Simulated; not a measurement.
Values are calculated unless marked as measured or tabulated.
Isoelectronic series with 2 electrons, all held in the configuration [He], which need not be the ground one along the series. Code: a radial shooting solver on a logarithmic mesh with Libxc functionals. Model: Dirac Kohn-Sham, PBEsol, spin-unpolarised, spherical densities, finite nucleus; Fermi nuclear charge, rms radius of each element as measured or else 0.836 A^(1/3) + 0.57 fm. Total energies (hartree) and mean radii <r> (bohr):

ion     E (hartree)     1s1/2
He         -2.85786    0.9512
Ne8+      -93.67041    0.1562
Ar16+    -313.57112   0.08482
Fe24+    -664.89151   0.05793
Se32+   -1151.45055   0.04375
Mo40+   -1778.77588   0.03493
Sn48+   -2554.43259   0.02888
Ce56+    -3488.5174   0.02443
Dy64+    -4594.3495   0.02101
W72+     -5889.7182   0.01826
Pb80+    -7398.3644   0.01598
Th88+    -9152.2513   0.01404
Cf96+   -11197.4772   0.01234
Sg104+  -13598.1176   0.01082
Fl112+  -16449.7210  0.009435

Time and hardware: 15 timed runs behind this needed 0.02 to 2.6 s of wall time each (median 0.02 s), on one thread of Arm Neoverse V2. The hosts were shared with other jobs, which can slow a run.
